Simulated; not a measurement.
input.yaml

```yaml
crystal:
  periodic: [false, false, false]
  atoms:
    - { symbol: B, position_ang: [0.09685, 0.298813, 0.118674] }
    - { symbol: Cl, position_ang: [0.147775, -0.843069, 1.630348] }
    - { symbol: "N", position_ang: [1.269452, 0.276728, -0.762011] }
    - { symbol: H, position_ang: [2.120029, -0.096917, -0.32601] }
    - { symbol: H, position_ang: [1.110744, -0.24089, -1.629417] }
    - { symbol: H, position_ang: [-0.97537, 0.222931, -0.454113] }
    - { symbol: "N", position_ang: [0.110024, 1.743498, 0.859856] }
    - { symbol: H, position_ang: [0.960901, 1.817288, 1.442281] }
    - { symbol: H, position_ang: [0.138777, 2.482402, 0.139636] }
    - { symbol: H, position_ang: [-0.708781, 1.867015, 1.475158] }
basis:
  gaussian: { orbitals: "6-31G*" }
hamiltonian:
  xc: lda
neb:
  order_check: false
  images: 7
  f_tol: 0.05
  max_iterations: 60
  final_atoms:
    - { symbol: B, position_ang: [0.16220557, 0.81785661, -0.54378] }
    - { symbol: Cl, position_ang: [-0.20408095, -0.22998955, 2.89237284] }
    - { symbol: "N", position_ang: [1.28929936, 0.06856413, -0.86422175] }
    - { symbol: H, position_ang: [1.28466879, -0.59581186, -1.63548837] }
    - { symbol: H, position_ang: [2.12909043, 0.01601995, -0.28505746] }
    - { symbol: H, position_ang: [-0.83533629, 0.74266851, -1.2173353] }
    - { symbol: "N", position_ang: [0.14186936, 1.65179921, 0.64526165] }
    - { symbol: H, position_ang: [1.03032626, 2.02951737, 0.99461463] }
    - { symbol: H, position_ang: [-0.59611767, 2.35883754, 0.70317108] }
    - { symbol: H, position_ang: [-0.13152387, 0.66833708, 1.80486468] }
  initial_path:
    images:
      - { positions_ang: [[0.09685, 0.298813, 0.118674], [0.147775, -0.843069, 1.630348], [1.269452, 0.276728, -0.762011], [2.120029, -0.096917, -0.32601], [1.110744, -0.24089, -1.629417], [-0.97537, 0.222931, -0.454113], [0.110024, 1.743498, 0.859856], [0.960901, 1.817288, 1.442281], [0.138777, 2.482402, 0.139636], [-0.708781, 1.867015, 1.475158]] }
      - { positions_ang: [[0.06436706, 0.23115745, 0.08311981], [0.10115076, -0.64221145, 1.76911322], [1.27954125, 0.20529339, -0.77066427], [2.02375096, -0.3074381, -0.51351127], [1.28383429, 0.04321697, -1.48354297], [-0.99677709, 0.19051664, -0.49544757], [0.1144739, 1.74701935, 0.79827921], [0.85283091, 1.84582428, 1.47655218], [0.05891279, 2.50545125, 0.10794013], [-0.51168382, 1.70896922, 1.52256353]] }
      - { positions_ang: [[0.03188411, 0.1635019, 0.04756562], [0.05452653, -0.44135391, 1.90787844], [1.2896305, 0.13385878, -0.77931754], [1.92747292, -0.5179592, -0.70101255], [1.45692457, 0.32732394, -1.33766893], [-1.01818419, 0.15810229, -0.53678214], [0.11892379, 1.75054069, 0.73670243], [0.74476082, 1.87436057, 1.51082336], [-0.02095143, 2.5285005, 0.07624426], [-0.31458663, 1.55092343, 1.56996906]] }
      - { positions_ang: [[-0.00059883, 0.09584635, 0.01201143], [0.00790229, -0.24049636, 2.04664365], [1.29971975, 0.06242418, -0.7879708], [1.83119488, -0.7284803, -0.88851382], [1.63001486, 0.6114309, -1.1917949], [-1.03959128, 0.12568793, -0.57811671], [0.12337369, 1.75406204, 0.67512564], [0.63669073, 1.90289685, 1.54509453], [-0.10081564, 2.55154976, 0.04454839], [-0.11748945, 1.39287765, 1.61737459]] }
      - { positions_ang: [[-0.03308178, 0.0281908, -0.02354276], [-0.03872194, -0.03963882, 2.18540887], [1.309809, -0.00901043, -0.79662407], [1.73491684, -0.9390014, -1.07601509], [1.80310515, 0.89553787, -1.04592087], [-1.06099837, 0.09327357, -0.61945128], [0.12782359, 1.75758339, 0.61354885], [0.52862063, 1.93143314, 1.57936571], [-0.18067985, 2.57459901, 0.01285252], [0.07960773, 1.23483187, 1.66478012]] }
      - { positions_ang: [[0.01574006, 0.22560725, -0.15360207], [-0.08006169, -0.0872265, 2.36214986], [1.30468159, 0.01038321, -0.81352349], [1.62235483, -0.85320401, -1.21588341], [1.88460147, 0.67565839, -0.85570501], [-1.00458285, 0.25562231, -0.76892228], [0.13133503, 1.73113734, 0.62147705], [0.65404704, 1.9559542, 1.43317794], [-0.28453931, 2.52065864, 0.18543216], [0.02682483, 1.09320817, 1.69980126]] }
      - { positions_ang: [[0.0645619, 0.4230237, -0.28366138], [-0.12140145, -0.13481419, 2.53889086], [1.29955418, 0.02977685, -0.83042291], [1.50979282, -0.76740663, -1.35575173], [1.96609779, 0.45577891, -0.66548916], [-0.94816733, 0.41797104, -0.91839329], [0.13484647, 1.7046913, 0.62940525], [0.77947345, 1.98047525, 1.28699017], [-0.38839876, 2.46671828, 0.3580118], [-0.02595807, 0.95158447, 1.7348224]] }
      - { positions_ang: [[0.11338373, 0.62044016, -0.41372069], [-0.1627412, -0.18240187, 2.71563185], [1.29442677, 0.04917049, -0.84732233], [1.39723081, -0.68160924, -1.49562005], [2.04759411, 0.23589943, -0.47527331], [-0.89175181, 0.58031977, -1.0678643], [0.13835792, 1.67824525, 0.63733345], [0.90489985, 2.00499631, 1.1408024], [-0.49225822, 2.41277791, 0.53059144], [-0.07874097, 0.80996078, 1.76984354]] }
      - { positions_ang: [[0.16220557, 0.81785661, -0.54378], [-0.20408095, -0.22998955, 2.89237284], [1.28929936, 0.06856413, -0.86422175], [1.28466879, -0.59581186, -1.63548837], [2.12909043, 0.01601995, -0.28505746], [-0.83533629, 0.74266851, -1.2173353], [0.14186936, 1.65179921, 0.64526165], [1.03032626, 2.02951737, 0.99461463], [-0.59611767, 2.35883754, 0.70317108], [-0.13152387, 0.66833708, 1.80486468]] }
```

Launched with:

```bash
$ dft run input.yaml --threads 1 --pin off --max-ram 2048MiB --backend cpu --events-out ev --progress --plain --runs-dir out
```

Hardware: 1 thread of Arm Neoverse V1 (shared host).

Problem. Roughly how long does this run take, and how much memory?

Solution. 4.8 min, with a peak of 0.094 GiB, for 27 band iterations.
